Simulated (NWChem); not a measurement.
Species: AlH$_{3}$SOF$_{2}$; SMILES of its parts S.[F][Al]([F])[OH]

```xyz
8

Al     0.0132    -0.6503    -0.0377
F     -0.0760    -1.3315     1.4796
F     -1.3780    -0.7483    -0.9575
O      1.5204    -0.5507    -0.8381
H      2.1470    -1.2709    -0.9154
S     -0.0821     1.8136     0.2915
H      0.9456     1.8856    -0.5883
H     -1.0285     1.9455    -0.6663
```
Atoms are numbered in this order, from 1.

All runs: NWChem. Medium grid unless said otherwise, to which SCAN and Minnesota functionals are sensitive. Geometry: optimised at PBE0/def2-SVP. Hybrids' shares of exact exchange are those that their runs print; pure functionals count as 0. The functionals differ in more than this share.

| row | share of exact exchange | highest occupied level (eV) |
|---|---|---|
| PBE/def2-SVP | 0.00 | -6.75 |
| KT2/def2-SVP | 0.00 | -6.89 |
| B3LYP/def2-SVP | 0.20 | -8.26 |
| B97-2/def2-SVP | 0.21 | -8.32 |
| PBE0/def2-SVP | 0.25 | -8.63 |
| MPW1K/def2-SVP | 0.43 | -10.02 |
| M05-2X/def2-SVP | 0.56 | -10.49 |
| Hartree-Fock/def2-SVP | 1.00 | withheld |

**Question.** Fit a straight line of the last column on the one before it, predict the withheld value, and compare with the run.

**Answer.** 
1. Means of the 7 shown rows: x = 0.236, y = -8.480. Slope Σ(x − x̄)(y − ȳ)/Σ(x − x̄)² = -1.748/0.2562 = -6.822; intercept -6.872.
2. The shown rows scatter about the line by 0.123 (root mean square); the largest residual is -0.21, at MPW1K/def2-SVP.
3. At x = 1.00 (Hartree-Fock/def2-SVP; beyond the shown range) the line gives -13.69.
4. The run gives -12.86, +0.83 from the line, 6.8 times the scatter.
